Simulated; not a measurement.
Reaction (substitution at a C–B bond): `CB(C)CCl` + HBr → `ClCBr` + `CBC`

Calculated with an electronic-structure code (gas phase, PBE0-D4/def2-TZVP geometries, no zero-point term in ΔE). CCSD(T)/CBS adds triple-zeta CCSD(T) − MP2 to the extrapolated MP2 energy (def2 sets, frozen cores). Functionals use def2-TZVPP. B3LYP here is the variant with VWN-RPA as its local correlation; programs differ in this. For Br outer-core shells are correlated without core-valence functions, which leaves a few kJ/mol of doubt a bond. Scalar relativity is left out up to krypton. One conformer a species, not always the lowest.

`CB(C)CCl`:

```xyz
13

C    -1.186   -0.934   -0.463
B    -0.015    0.013   -0.042
C    -0.143    1.571   -0.058
C     1.373   -0.629    0.359
Cl    1.020   -0.771    2.126
H    -1.117   -1.052   -1.555
H    -2.180   -0.531   -0.260
H    -1.112   -1.939   -0.042
H     0.127    1.899   -1.073
H     0.550    2.075    0.619
H    -1.156    1.938    0.124
H     2.258   -0.002    0.266
H     1.580   -1.636   -0.002
```

HBr:

Cartesian coordinates in Å:
```
Br 0.518 0.359 0.328
H -0.518 -0.359 -0.328
```

`ClCBr`:

Z-matrix (Å, degrees):
```
C
Cl 1 1.755
Br 1 1.930 2 113.3
H 1 1.085 2 108.8 3 -119.0
H 1 1.085 2 108.8 3 119.0
```

`CBC`:

Z-matrix (Å, degrees):
```
C
B 1 1.558
H 1 1.093 2 113.7
H 1 1.102 2 105.5 3 114.6
H 1 1.092 2 115.1 3 -128.0
C 2 1.557 1 123.5 3 143.0
H 2 1.204 1 118.3 3 -36.9
H 6 1.102 2 105.4 1 -101.6
H 6 1.093 2 113.8 1 143.8
H 6 1.093 2 115.0 1 15.7
```

| level | ΔE (kJ/mol) | difference from CCSD(T)/CBS |
| --- | --- | --- |
| PBE-D4 | 72.8 | -4.0 |
| r2SCAN-D4 | 77.4 | 0.6 |
| B3LYP-D4 | 73.4 | -3.4 |
| ωB97X-V | 74.1 | -2.7 |
| B3LYP | 66.4 | -10.4 |
| MP2/def2-TZVPP | 77.5 | 0.7 |
| CCSD/def2-TZVPP | 78.3 | 1.5 |
| HF/def2-QZVPP | 68.6 | -8.2 |
| MP2/def2-QZVPP | 76.1 | -0.7 |
| SCS-MP2/def2-QZVPP | 71.7 | -5.1 |
| CCSD(T)/CBS | 76.8 | 0 |

Largest T1 diagnostic among the species: 0.010.

From PBE to PBE0 (25 % exact exchange), in def2-TZVPP and without D4, ΔE moves by +4.1 kJ/mol. In def2-TZVPP, CCSD(T) changes the Hartree–Fock value by +9.9 kJ/mol (the triples alone add +0.6 kJ/mol) and MP2 changes it by +8.5 kJ/mol. The D4 term adds +7.0 kJ/mol with B3LYP and +4.3 kJ/mol with PBE0; it sums over pairs of atoms, weighted by their polarisabilities, and B3LYP, whose exchange is more repulsive, gets the larger term.

CCSD(T)/CBS has its own doubt, a few kJ/mol and more with outer-core shells, so smaller differences from it don't rank the levels.

Wall times of runs on species here (2 to 13 atoms): PBE-D4/def2-TZVPP single point (4 runs), 0.55 to 2.5 s each on 2 to 4 threads; r2SCAN-D4/def2-TZVPP single point (4 runs), 1.1 to 4.1 s each on 2 to 4 threads; wB97X-V/def2-TZVPP single point (4 runs), 1.1 to 7.5 s each on 2 to 4 threads; CCSD(T)/def2-QZVPP single point, 6.5 s on 2 threads; PBE0-D4/def2-TZVP relaxation (4 runs), 2.5 to 43 s each on 2 to 4 threads; MP2/def2-QZVPP single point (3 runs), 4.7 to 26 s each on 2 to 4 threads. They ran on various AMD EPYC, Arm Neoverse and Intel Xeon processors (where recorded). Some hosts were shared, and the program was a development build.
